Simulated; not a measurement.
Po LXXI, 14 electrons, occupied as [Ne] 3s2 3p2 (the NIST ground configuration). Calculated with a radial shooting solver on a logarithmic mesh with Libxc functionals: non-relativistic Kohn-Sham, PBE, spin-polarised, spherical densities, point nucleus; open shells are filled with parallel spins first (spin-orbit coupling, left out, can overturn this in heavy ions); relativity is left out, which matters for an element this heavy.

Normalised radial functions P(r) = r R(r), r in bohr:

r	2s down	2p down	3p up
0.001142	0.5362	0.0151	0.0084
0.001429	0.6545	0.0233	0.0131
0.001773	0.7883	0.0354	0.0198
0.0022	0.9424	0.0535	0.0300
0.002731	1.1159	0.0807	0.0452
0.003389	1.3053	0.1209	0.0677
0.004207	1.5032	0.1799	0.1007
0.005221	1.6962	0.2656	0.1485
0.006531	1.8684	0.3937	0.2198
0.008106	1.9756	0.5679	0.3164
0.01006	1.9827	0.8065	0.4479
0.01249	1.8391	1.1235	0.6206
0.0155	1.4918	1.5283	0.8369
0.01923	0.8985	2.0186	1.0898
0.02387	0.0486	2.5714	1.3559
0.02986	-1.0519	3.1525	1.5936
0.03706	-2.1905	3.6271	1.7038
0.046	-3.1908	3.8979	1.5912
0.05709	-3.8045	3.8512	1.1536
0.07085	-3.8417	3.4306	0.3468
0.08794	-3.2834	2.6894	-0.7433
0.1091	-2.3339	1.8008	-1.8584
0.1365	-1.3057	0.9667	-2.6407
0.1695	-0.5741	0.4148	-2.7221
0.2103	-0.1845	0.1317	-2.1467
0.261	-0.0404	0.0288	-1.2739
0.324	-0.0055	0.0040	-0.5454
0.4021	-0.0004	0.0003	-0.1580
0.499	0.0000	0.0000	-0.0284

2s down: eigenvalue -19877.8 eV, 1 radial node at r = 0.0241 bohr, <r> = 0.0747 bohr, 90 % of the charge inside 0.114 bohr. 2p down: eigenvalue -19448.4 eV, 0 radial nodes, <r> = 0.0630 bohr, 90 % of the charge inside 0.101 bohr. 3p up: eigenvalue -8155.6 eV, 1 radial node at r = 0.0762 bohr, <r> = 0.164 bohr, 90 % of the charge inside 0.242 bohr.

The calculation behind this took 0.07 s on one thread (processor not recorded).
